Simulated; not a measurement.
AlH7OSiSn (`[AlH2][O][SnH2][SiH3]`). The species carries charge 0 and has multiplicity 1. Sn: def2 effective core potential.

```json
{"atom": "Al1", "x (Å)": "0.874", "y (Å)": "0.373", "z (Å)": "2.319"}
{"atom": "O2", "x (Å)": "1.508", "y (Å)": "-0.021", "z (Å)": "0.813"}
{"atom": "Sn3", "x (Å)": "0.964", "y (Å)": "-0.319", "z (Å)": "-1.048"}
{"atom": "Si4", "x (Å)": "-1.591", "y (Å)": "-0.061", "z (Å)": "-1.156"}
{"atom": "H5", "x (Å)": "-0.692", "y (Å)": "0.623", "z (Å)": "2.440"}
{"atom": "H6", "x (Å)": "1.855", "y (Å)": "0.480", "z (Å)": "3.555"}
{"atom": "H7", "x (Å)": "1.823", "y (Å)": "0.850", "z (Å)": "-1.954"}
{"atom": "H8", "x (Å)": "1.525", "y (Å)": "-1.889", "z (Å)": "-1.427"}
{"atom": "H9", "x (Å)": "-2.232", "y (Å)": "-1.043", "z (Å)": "-0.244"}
{"atom": "H10", "x (Å)": "-2.059", "y (Å)": "-0.309", "z (Å)": "-2.546"}
{"atom": "H11", "x (Å)": "-1.975", "y (Å)": "1.315", "z (Å)": "-0.752"}
```

(1) What are the harmonic wavenumbers in cm⁻¹ at PBE0-D4/def2-TZVP (finite differences of forces, unscaled)? (An estimate is asked.)

(2) Is this a minimum?

(3) Give the ideal-gas thermochemistry at 298.15 K and 1 bar (rigid rotor, harmonic oscillator; point group Cs, symmetry number 1).

(4) And at 400, 500, 600, 800 and 1000 K?

(5) Rotational constants (cm⁻¹)?

## Answers

(1) The program gave: 47, 49, 90, 116, 137, 299, 306, 431, 470, 498, 559, 561, 618, 626, 705, 790, 855, 934, 936, 978, 1905, 1929, 1932, 1941, 2216, 2233, 2240.

(2) Yes, all 27 modes are real.

(3) Zero-point energy 145.9 kJ/mol; H(298) − E = 172.8 kJ/mol; entropy 410.2 J/(mol·K), of which translation 174.7, rotation 120.6, vibration 114.8; G(298) − E = 50.5 kJ/mol. Modes under 100 cm⁻¹ are hindered rotations or soft bends, so the harmonic entropy is rough.

(4) 
```json
{"T (K)": "400", "H − E (kJ/mol)": "187.9", "S (J/mol/K)": "453.5", "G − E (kJ/mol)": "6.5"}
{"T (K)": "500", "H − E (kJ/mol)": "204.5", "S (J/mol/K)": "490.6", "G − E (kJ/mol)": "-40.8"}
{"T (K)": "600", "H − E (kJ/mol)": "222.6", "S (J/mol/K)": "523.5", "G − E (kJ/mol)": "-91.5"}
{"T (K)": "800", "H − E (kJ/mol)": "262.1", "S (J/mol/K)": "580.2", "G − E (kJ/mol)": "-202.1"}
{"T (K)": "1000", "H − E (kJ/mol)": "304.8", "S (J/mol/K)": "627.8", "G − E (kJ/mol)": "-323.0"}
```

(5) 0.09326, 0.04686, 0.03201.

Wall-clock times of runs on this molecule (11 atoms): PBE0-D4/def2-TZVP relaxation, 68 s; PBE0-D4/def2-TZVP vibrational analysis, 3 min. They ran on 4 threads of Arm Neoverse N1 (where recorded). Some hosts were shared, so the times are rough. The program was a development build.
